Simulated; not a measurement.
Input (SVWN5/def2-TZVPD):

Input:
```yaml
crystal:
  periodic: [false, false, false]
  atoms:
    - {symbol: Ba, position_ang: [-0.04697795, -0.86986741, -0.32433827]}
    - {symbol: Cl, position_ang: [1.03325575, 1.71937404, -0.37303954]}
    - {symbol: Cl, position_ang: [-0.87850484, 1.14607157, 1.44144796]}
basis:
  gaussian:
    orbitals: def2-TZVPD
hamiltonian:
  xc: {name: SVWN5}
total_charge: 1
magnetization: {spin_polarized: true, initial_magnetization: 1}
output: {forces: true}
```

End of the output:

```
847 factors; their error is unknown
mean field: 0.48 GiB planned
mean field evaluation 1: about -25646.5449 eV, gradient 3.6e1 eV
mean field evaluation 2: about -25538.1439 eV, gradient 1.4e2 eV
mean field evaluation 4: about -25652.9343 eV, gradient 9.3e0 eV
mean field evaluation 8: about -25653.4333 eV, gradient 1.0e-1 eV
mean field evaluation 16: about -25653.4242 eV, gradient 9.9e-6 eV
mean field -25653.42421830 eV, -942.7459515070 hartree, gradient 9.8e-6 eV, S^2 0.751693; 0 other end points of the search recorded, 0 dependent functions left out
the calculation of the forces begins
reference -25653.42428432 eV, -942.7459539333 hartree; 22, 21 occupied and 110, 111 virtual orbitals, 847 factors
Total energy: -25653.42428432 eV, -942.7459539333 hartree
Atom 0 at    -0.046978    -0.869867    -0.324338 Å, force     0.028943     0.535929     0.199826 eV/Å
Atom 1 at     1.033256     1.719374    -0.373040 Å, force    -0.315748    -0.358312     0.186034 eV/Å
Atom 2 at    -0.878505     1.146072     1.441448 Å, force     0.286805    -0.177617    -0.385861 eV/Å
Dipole moment:    -0.092491    -1.712605    -0.638561 e Å
```
